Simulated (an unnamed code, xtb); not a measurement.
One start, two levels: [O2Si]− (intended: bonds O1–Si2, Si2–O3), positions of Si2 and O3 exchanged.

```xyz
3

O      0.1407     1.0172    -0.9957
Si     0.2615    -1.0927     0.8853
O     -0.4022     0.0755     0.1104
```
Charge -1, spin multiplicity 2.

With GFN2-xTB as run in xtb the first stationary point (minimum) lies 0.119 eV below the start; it keeps the bonding that the shown geometry already has, which is not the intended one; point group Cs.

Problem. What does r2SCAN0/def2-TZVPD, unrestricted (unnamed code) give from the same start?

Solution. The same connectivity: the first stationary point (minimum) lies 0.190 eV below the start; it keeps the bonding that the shown geometry already has, which is not the intended one; point group Cs.
Distances (Å): O1–O3 1.434, Si2–O3 1.609; angles (°): O1–O3–Si2 120.4. GFN2-xTB: This xTB method has no spin polarisation; the multiplicity only sets the occupations.
r2SCAN0: Another start of this set ends 5.59 eV lower at this level (the intended structure, bonds O1–Si2, Si2–O3; C2v).
r2SCAN0: <S²> = 0.77. Bonds are judged by distance (1.2 times the sum of covalent radii, 1.32 for bridging hydrogen, 1.5 where pieces are held stiffly; atoms across a flat four-ring of two O, N, S or halogen bridges, and doubly bridged s-block atoms, are not joined).
